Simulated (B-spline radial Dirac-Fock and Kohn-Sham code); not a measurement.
## How the binding energies of Th⁵⁵⁺ add up

System: the Th⁵⁵⁺ ion in the configuration 1s2 2s2 2p6 3s2 3p6 3d10 4s2 4p5; nuclear rms radius 5.7848 fm (A = 232).

Input of the calculation (task.json; shells as n, l, electrons):

```json
{"items": [{
  "Z": 90,
  "q": 55,
  "cfg": [[1, 0, 2], [2, 0, 2], [2, 1, 6], [3, 0, 2], [3, 1, 6], [3, 2, 10], [4, 0, 2], [4, 1, 5]],
  "A": 232,
  "rrms": 5.7848,
  "do": ["binding"]
}]}
```

Run with: `python xray_run.py task.json out`

Level of theory: relaxed Dirac-Fock hole states (ΔSCF) with Breit and QED corrections and a finite nucleus; a radial B-spline solver. The model has no electron correlation. Energies are counted from the vacuum level. Subshells whose hole state is unreliable or did not converge are left out.

All terms are in eV, carry their sign (relaxation lowers the binding energy) and add up to the binding energy; ⟨r⟩ is the mean radius of the orbital in the initial state.

```tsv
subshell	−ε (Koopmans)	relaxation	Breit	self-energy	vacuum polarisation	binding energy	⟨r⟩ (bohr)
K	113512.8	-63.25	-447.21	-312.40	75.53	112765.5	0.014
L1	23693.9	-24.41	-56.11	-50.43	11.69	23574.6	0.058
L2	22921.2	-29.50	-91.11	-3.89	1.24	22797.9	0.047
M1	8171.4	-5.33	-12.27	-12.24	2.81	8144.3	0.150
M2	7830.1	-6.22	-19.79	-1.27	0.33	7803.1	0.141
M4	6475.3	-6.78	-9.12	0.77	-0.13	6460.1	0.136
M5	6305.4	-6.22	-6.25	0.33	-0.12	6293.1	0.141
N1	3885.2	-0.66	-4.07	-4.04	0.93	3877.4	0.300
N2,3	3544.0	-0.67	-4.38	-0.43	0.01	3538.5	0.319
```

For the deepest level, K (1s), the Breit terms make up -0.397 % of the binding energy, QED -0.210 % and orbital relaxation -0.056 %.

Spin-orbit splittings: 3d 167.0 eV.

Going to the tabulated ground configuration of the next ion removes an electron from N2,3 (4p), computed at 3538.5 eV. NIST lists 3445 ± 5 eV as the ionisation energy of this species (theoretical), -93.53 eV from the computed value. Where a p, d or f shell is open in either ion the computed value averages over both j values and all terms, while the table refers to the lowest levels; that difference holds spin-orbit splitting (largest in heavy or highly charged ions), term energies where several electrons share open shells, and correlation, and it can reach 10 % or more.
